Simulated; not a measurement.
Values are calculated unless marked as measured or tabulated.
All-electron atom: Cm+ in [Rn] 5f7 7s1 6f1 (not the ground configuration). Level of theory: Dirac Kohn-Sham, BLYP, spin-unpolarised, spherical densities, point nucleus; open shells fill j = l - 1/2 first (a radial shooting solver on a logarithmic mesh with Libxc functionals).

X-ray form factor f0, the Fourier transform of the density (f0(0) = 95):

sin(theta)/lambda (1/angstrom)  f0 (electrons)
0.05                                    93.097
0.1                                     89.816
0.15                                    85.730
0.2                                     81.173
0.25                                    76.563
0.3                                     72.137
0.4                                     64.272
0.5                                     57.798
0.6                                     52.425
0.8                                     43.901
1                                       37.425
1.25                                    31.177
1.5                                     26.179
2                                       18.998

Timing: the calculation behind this needed 0.28 s on one thread (processor not recorded).
